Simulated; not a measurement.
All-electron atom: neutral copernicium in [Rn] 5f14 6d10 7s2 (a chosen configuration; the ground configuration is not known).

Method: scalar-relativistic Kohn-Sham, RPBE, spin-polarised, spherical densities, finite nucleus; Fermi nuclear charge, rms radius 6.07 fm (estimated from 0.836 A^(1/3) + 0.57 fm); computed with a radial shooting solver on a logarithmic mesh with Libxc functionals.

Energy parts (hartree):
part                        energy
total                  -46910.3874
kinetic                 62076.1757
electron-nucleus      -125022.8495
Hartree                 16720.3401
exchange-correlation     -684.0536

Orbitals (lengths in bohr, moments of r in powers of bohr; r(max) is where P^2 peaks):
orbital	occ.	eigenvalue (hartree)	r(max)	<r^4>
1s	2	-7061.454	0.005270	6.222e-08
2s	2	-1437.299	0.03430	7.571e-06
2p	6	-1079.946	0.03185	9.214e-06
3s	2	-384.9437	0.09934	0.0002699
3p	6	-289.6096	0.1079	0.0004015
3d	10	-231.6812	0.08951	0.0003246
4s	2	-109.6978	0.2203	0.005037
4p	6	-78.85370	0.2467	0.008206
4d	10	-56.81326	0.2495	0.009997
4f	14	-36.34998	0.2103	0.009095
5s	2	-28.25100	0.4391	0.07299
5p	6	-18.00194	0.5034	0.1338
5d	10	-9.98904	0.5537	0.2301
5f	14	-2.66363	0.6125	0.5742
6s	2	-4.97939	0.8715	1.286
6p	6	-2.24366	1.061	3.396
6d	10	-0.29495	1.392	24.42
7s	2	-0.33731	2.069	77.26

The highest occupied level is 6d at -8.026 eV. Summed over all electrons, <r^2> = 78.12 bohr^2, which gives a Langevin (diamagnetic) susceptibility term of -61.9 x 10^-6 cm^3/mol.

The run behind this needed 0.47 s of wall time on one thread (processor not recorded).
